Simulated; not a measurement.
Reactions of BrH3O2Sn, SMILES `[OH][SnH]([OH])[Br]`.

Calculated with an electronic-structure code (gas phase, PBE0-D4/def2-TZVP geometries, no zero-point term in ΔE). CCSD(T)/CBS adds triple-zeta CCSD(T) − MP2 to the extrapolated MP2 energy (def2 sets, frozen cores). Functionals use def2-TZVPP. B3LYP here is the variant with VWN-RPA as its local correlation; programs differ in this. def2 core potentials past Kr. For Br, Sn outer-core shells are correlated without core-valence functions, which leaves a few kJ/mol of doubt a bond. Scalar relativity is left out up to krypton. Each species was taken in one conformer, which may not be the lowest.

```csv
reaction,CCSD/CBS(def2) (kcal/mol),B3LYP-D4 (kcal/mol),MP2/CBS(def2) (kcal/mol),CCSD(T)/CBS(def2) (kcal/mol)
`[OH][SnH]([OH])[Br]` + `COCCC#N` → `C[O][SnH]([OH])[Br]` + `N#CCCO`,3.1,3.4,3.5,3.2
`[OH][SnH]([OH])[Br]` + `CCCCCO` → `[OH][Sn]([OH])([OH])[Br]` + `CCCCC`,-25.8,-24.3,-28.2,-26.2
`[OH][SnH]([OH])[Br]` + `CCB(S)Cl` → `[OH][SnH]([OH])[Cl]` + `CCB(S)Br`,4.5,5.2,4.2,4.4
`[OH][SnH]([OH])[Br]` + `BC(C)(C)C` → `[BH2][SnH]([OH])[OH]` + `CC(C)(C)Br`,35.1,35.3,35.6,34.8
```

Largest T1 diagnostic: 0.014, for `[BH2][SnH]([OH])[OH]`.

Wall times of runs on species here: PBE0-D4/def2-TZVP vibrational analysis (8 runs), 82 s to 6.4 min each. They ran on 2 to 4 threads of various AMD EPYC and Arm Neoverse processors (where recorded), plus one NVIDIA H100 GPU for 2 of the runs. Some shared hosts and GPUs; development build.
